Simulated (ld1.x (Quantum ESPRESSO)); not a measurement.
## tantalum TM semilocal: all-electron and pseudo phase curves

- Element: Ta
- Generator: ld1.x (Quantum ESPRESSO) 7.5
- Type: norm-conserving Troullier–Martins (semilocal form)
- Functional: Wu–Cohen
- Relativity: scalar-relativistic
- Frozen core: [Kr] 4d10 4f14
- Valence charge: 13
- Reference configuration: 5s2 5p6 5d4 6s1 6p0
- Partial waves: 5p (bound): rc 1.55 bohr; 5d (bound): rc 1.95 bohr; 5s (bound): rc 1.75 bohr
- Local potential: the s channel
- Core correction: a·sin(br)/r model core, default radius (core density twice the valence density)

Occupied shells without a wave of their own: 6s. They enter only through the test configuration that unscreens the potential, and ld1.x also counts them in the model core charge.

The phase is arctan(r·u′/u) with u = r·R(r), unwrapped; energies in Ry, scanned from -7 to 5 Ry. A pole is an energy at which the radial function vanishes at the test radius. The pseudo phase is shifted by a multiple of π to meet the all-electron one at the reference energy, and phase errors are pseudo minus all-electron; the curves can meet again beyond the range given. Levels narrower than the energy grid can be missing from the lists of poles.

| channel | radius (bohr) | reference energy (Ry) | poles, all-electron | poles, pseudo | unbroken range about the reference energy with phases within 0.05 rad | phase error 1 Ry above the reference energy (rad) |
| --- | --- | --- | --- | --- | --- | --- |
| s | 2.15 | -5.24 | -5.04 | -5.05, 3.15 | below -1.7 | -0.005 |
| p | 2.15 | -2.78 | -2.27 | -2.27 | below 1.5 | -0.001 |
| d | 2.15 | -0.20 | 1.54 | 1.53 | below 4.9 | -0.001 |

The potential misses its own reference levels by up to 1.4 eV, so it is not fit for use. ld1.x takes every shell without a wave as core, so the model core holds the 6s electrons as well and exchange and correlation see them twice. This cancels in the reference configuration, but the file is broken for other ones, and its errors say nothing about a proper core correction.

Phases in the d channel:

```csv
E (Ry),all-electron,pseudo
-7.00,1.389,1.388
-6.48,1.381,1.380
-5.96,1.371,1.371
-5.44,1.361,1.361
-4.92,1.348,1.348
-4.40,1.333,1.333
-3.88,1.314,1.313
-3.36,1.289,1.289
-2.84,1.256,1.255
-2.32,1.207,1.207
-1.80,1.129,1.128
-1.28,0.978,0.977
-0.76,0.591,0.590
-0.24,-0.448,-0.448
0.28,-1.173,-1.173
0.80,-1.420,-1.421
1.32,-1.537,-1.538
1.84,-1.610,-1.612
2.36,-1.666,-1.669
2.88,-1.716,-1.722
3.40,-1.769,-1.778
3.92,-1.833,-1.846
4.44,-1.918,-1.944
4.96,-2.054,-2.108
```

Time and hardware: the run behind this took 2.3 s (wall time) on one thread (processor not recorded).
